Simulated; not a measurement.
Program: an electronic-structure code. Geometries: PBE0-D4/def2-TZVP. ΔE: electronic, gas phase. CBS: MP2 limit from def2 TZ/QZ plus the TZ coupled-cluster correction, frozen cores. This one scheme is used for every species. Functionals use def2-TZVPP. B3LYP here is the variant with VWN-RPA as its local correlation; programs differ in this. One conformer a species, not always the lowest.

Consider the substitution at a C–C bond: `C[CH2][Al]([Cl])[Cl]` + `O[Si](O)(O)O` → `CO[Si](O)(O)O` + `[CH3][Al]([Cl])[Cl]`.

`C[CH2][Al]([Cl])[Cl]`:

Cartesian coordinates in Å:
```
C -1.148 0.562 -0.489
C 0.140 0.580 0.331
Al 1.185 -1.054 0.306
Cl 0.571 -2.737 -0.775
Cl 2.982 -1.214 1.363
H -1.679 1.515 -0.421
H -1.832 -0.220 -0.151
H -0.951 0.372 -1.547
H 0.803 1.389 0.000
H -0.070 0.808 1.383
```

`O[Si](O)(O)O`:

```xyz
9

O    -1.178   -0.084   -1.125
Si    0.000    0.000    0.000
O    -0.253    1.382    0.828
O     1.525    0.079   -0.573
O    -0.094   -1.377    0.869
H    -1.446    0.743   -1.528
H     0.491    1.727    1.325
H     1.929   -0.750   -0.833
H    -0.973   -1.719    1.036
```

`CO[Si](O)(O)O`:

Z-matrix (Å, degrees):
```
C
O 1 1.410
H 1 1.095 2 111.5
H 1 1.095 2 111.5 3 -121.2
H 1 1.091 2 108.1 3 119.4
Si 2 1.626 1 123.6 3 60.3
O 6 1.632 2 113.0 1 -57.9
O 6 1.632 2 102.4 1 179.8
O 6 1.632 2 113.1 1 57.5
H 7 0.958 6 116.3 2 -59.2
H 8 0.958 6 116.2 2 179.7
H 9 0.958 6 116.3 2 60.0
```

`[CH3][Al]([Cl])[Cl]`:

Cartesian coordinates in Å:
```
C 0.200 -0.676 -0.672
Al -0.213 0.658 0.658
Cl 1.282 1.857 1.491
Cl -2.160 0.986 1.343
H -0.693 -1.210 -1.001
H 0.670 -0.212 -1.544
H 0.914 -1.403 -0.274
```

| level | ΔE (kJ/mol) |
| --- | --- |
| revPBE-D4 | 45.7 |
| B3LYP-D4 | 41.8 |
| r2SCAN0 | 47.4 |
| BHLYP | 42.5 |

**Question.** What does CCSD(T)/CBS give? (Estimate.)

**Answer.** The calculation gave: +49.3 kJ/mol. The listed levels differ from it by -3.6, -7.5, -1.9, -6.8 kJ/mol.

Largest T1 diagnostic among the species: 0.011.

At CCSD(T), def2-SVP lies −6.1 kJ/mol from the extrapolated value and def2-TZVPP −1.1 kJ/mol. In def2-TZVPP, CCSD(T) changes the Hartree–Fock value by +9.5 kJ/mol (the triples alone add +0.5 kJ/mol) and MP2 changes it by +14.2 kJ/mol.

CCSD(T)/CBS has its own doubt, a few kJ/mol and more with outer-core shells, so smaller differences from it don't rank the levels.

Wall-clock times of runs on species here (7 to 12 atoms): revPBE-D4/def2-TZVPP single point (4 runs), 1.1 to 3.4 s each on 2 to 4 threads; PBE-D4/def2-TZVPP single point (4 runs), 1.4 to 4.8 s each on 2 to 4 threads; B3LYP-D4/def2-TZVPP single point (4 runs), 2.6 to 8 s each on 2 to 4 threads; CCSD(T)/def2-SVP single point (4 runs), 1 to 10 s each on 2 to 4 threads; CCSD(T)/def2-TZVPP single point (4 runs), 10 s to 6 min each on 2 to 4 threads, plus one NVIDIA H100 GPU for one of the runs; PBE0-D4/def2-TZVP vibrational analysis (4 runs), 49 s to 4.1 min each on 2 to 4 threads. They ran on Arm Neoverse V2 or Intel Xeon Platinum 8259CL (where recorded). Some hosts and some GPUs were shared, and the program was a development build.
